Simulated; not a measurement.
Values are calculated unless marked as measured or tabulated.
Pa IV, 88 electrons, occupied as [Rn] 5f1 6f1 (not the ground configuration).

Code: a radial shooting solver on a logarithmic mesh with Libxc functionals. Model: scalar-relativistic Kohn-Sham, BLYP, spin-polarised, spherical densities, finite nucleus; open shells are filled with parallel spins first (spin-orbit coupling, left out, can overturn this in heavy ions); Fermi nuclear charge, rms radius 5.6995 fm.

Energy parts (eV):
part                       energy
total                  -739873.79
kinetic                 865210.39
electron-nucleus      -1865771.13
Hartree                 273275.98
exchange-correlation    -12589.02

Orbitals (lengths in bohr, moments of r in powers of bohr; r(90%) holds 90 % of the orbital's charge):
1s down: occ. 1; eigenvalue (eV) -112929.1; r(90%) 0.0257; <1/r> 120.2
1s up: occ. 1; eigenvalue (eV) -112929.1; r(90%) 0.0257; <1/r> 120.2
2s up: occ. 1; eigenvalue (eV) -21055.00; r(90%) 0.0910; <1/r> 28.33
2s down: occ. 1; eigenvalue (eV) -21055.00; r(90%) 0.0910; <1/r> 28.33
2p up: occ. 3; eigenvalue (eV) -17575.20; r(90%) 0.0885; <1/r> 23.82
2p down: occ. 3; eigenvalue (eV) -17575.19; r(90%) 0.0885; <1/r> 23.82
3s up: occ. 1; eigenvalue (eV) -5319.230; r(90%) 0.221; <1/r> 10.46
3s down: occ. 1; eigenvalue (eV) -5319.133; r(90%) 0.221; <1/r> 10.46
3p up: occ. 3; eigenvalue (eV) -4349.917; r(90%) 0.231; <1/r> 9.182
3p down: occ. 3; eigenvalue (eV) -4349.817; r(90%) 0.231; <1/r> 9.182
3d up: occ. 5; eigenvalue (eV) -3491.521; r(90%) 0.217; <1/r> 8.530
3d down: occ. 5; eigenvalue (eV) -3491.444; r(90%) 0.217; <1/r> 8.530
4s up: occ. 1; eigenvalue (eV) -1368.298; r(90%) 0.466; <1/r> 4.559
4s down: occ. 1; eigenvalue (eV) -1368.232; r(90%) 0.466; <1/r> 4.559
4p up: occ. 3; eigenvalue (eV) -1051.314; r(90%) 0.506; <1/r> 4.023
4p down: occ. 3; eigenvalue (eV) -1051.259; r(90%) 0.506; <1/r> 4.023
4d up: occ. 5; eigenvalue (eV) -726.4745; r(90%) 0.539; <1/r> 3.633
4d down: occ. 5; eigenvalue (eV) -726.4151; r(90%) 0.539; <1/r> 3.633
4f up: occ. 7; eigenvalue (eV) -380.3907; r(90%) 0.562; <1/r> 3.287
4f down: occ. 7; eigenvalue (eV) -380.2961; r(90%) 0.562; <1/r> 3.287
5s up: occ. 1; eigenvalue (eV) -325.6569; r(90%) 0.962; <1/r> 2.046
5s down: occ. 1; eigenvalue (eV) -325.3221; r(90%) 0.962; <1/r> 2.047
5p up: occ. 3; eigenvalue (eV) -228.2341; r(90%) 1.09; <1/r> 1.768
5p down: occ. 3; eigenvalue (eV) -227.7835; r(90%) 1.09; <1/r> 1.769
5d up: occ. 5; eigenvalue (eV) -124.1835; r(90%) 1.31; <1/r> 1.462
5d down: occ. 5; eigenvalue (eV) -123.6078; r(90%) 1.31; <1/r> 1.464
6s up: occ. 1; eigenvalue (eV) -74.9283; r(90%) 2.09; <1/r> 0.8905
6s down: occ. 1; eigenvalue (eV) -74.3161; r(90%) 2.09; <1/r> 0.8889
6p up: occ. 3; eigenvalue (eV) -50.3161; r(90%) 2.53; <1/r> 0.7282
6p down: occ. 3; eigenvalue (eV) -49.8172; r(90%) 2.54; <1/r> 0.7259
5f up: occ. 1; eigenvalue (eV) -31.5765; r(90%) 2.20; <1/r> 0.9368
5f down: occ. 0; eigenvalue (eV) -30.9614; r(90%) 2.21; <1/r> 0.9345
6f up: occ. 1; eigenvalue (eV) -11.3461; r(90%) 6.66; <1/r> 0.2738

The highest occupied level is 6f up at -11.346 eV. The configuration is held as typed, so some empty levels lie below it. The electron density at the nucleus is 6.301e+06 e/bohr^3 (large components only). The spin density at the nucleus is -3.821 e/bohr^3 (1s 0.014, 2s -0.248, 3s -2.064, 4s 2.027, 5s -9.719, 6s 6.169).

The run behind this needed 0.38 s of wall time on one thread (processor not recorded).
